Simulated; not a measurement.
The numbers below are computed, except where a source is named.
Q: Bh3+, 104 electrons, occupied as [Rn] 5f14 6d4. Level of theory: Dirac Kohn-Sham, HCTH/407, spin-unpolarised, spherical densities, finite nucleus; open shells are shared between the two j in proportion to 2j + 1; Fermi nuclear charge, rms radius 5.97 fm (estimated from 0.836 A^(1/3) + 0.57 fm) (a radial shooting solver on a logarithmic mesh with Libxc functionals). Some entries of the table are withheld. Estimate them.

orbital,occ.,eigenvalue (Ry),<r> (bohr)
1s1/2,2,-12438.48,0.01070
2s1/2,2,-2474.948,0.04395
2p1/2,2,-2406.387,(1)
2p3/2,4,-1789.907,(2)
3s1/2,2,-655.8799,0.1157
3p1/2,2,-622.8243,0.1074
3p3/2,4,-475.2848,0.1297
3d3/2,4,-423.3106,0.1108
3d5/2,6,-396.6336,0.1170
4s1/2,2,-183.5716,0.2486
4p1/2,2,-167.6693,(3)
4p3/2,4,-126.3723,(4)
4d3/2,4,-101.4439,0.2778
4d5/2,6,-94.44874,0.2891
4f5/2,6,(5),0.2691
4f7/2,8,(6),0.2745
5s1/2,2,-46.63853,0.4969
5p1/2,2,-39.72922,0.5073
5p3/2,4,-28.34916,0.5913
5d3/2,4,-18.25041,0.6333
5d5/2,6,-16.59852,0.6601
6s1/2,2,-9.28569,1.052
6p1/2,2,-6.99058,1.140
5f5/2,6,-5.00105,0.8158
6p3/2,4,-4.91218,1.380
5f7/2,8,-4.69645,0.8372
6d3/2,1.6,-2.38084,1.832
7s1/2,0,-2.28659,2.491
6d5/2,2.4,-2.21877,1.936
7p1/2,0,(7),2.874
7p3/2,0,(8),3.358

A: 
(1) 2p1/2 <r> (bohr): 0.03455
(2) 2p3/2 <r> (bohr): 0.04705
(3) 4p1/2 <r> (bohr): 0.2444
(4) 4p3/2 <r> (bohr): 0.2858
(5) 4f5/2 eigenvalue (Ry): -61.59440
(6) 4f7/2 eigenvalue (Ry): -59.57464
(7) 7p1/2 eigenvalue (Ry): -1.76544
(8) 7p3/2 eigenvalue (Ry): -1.47392

Cost: the run behind this took 0.28 s on one thread (processor not recorded).
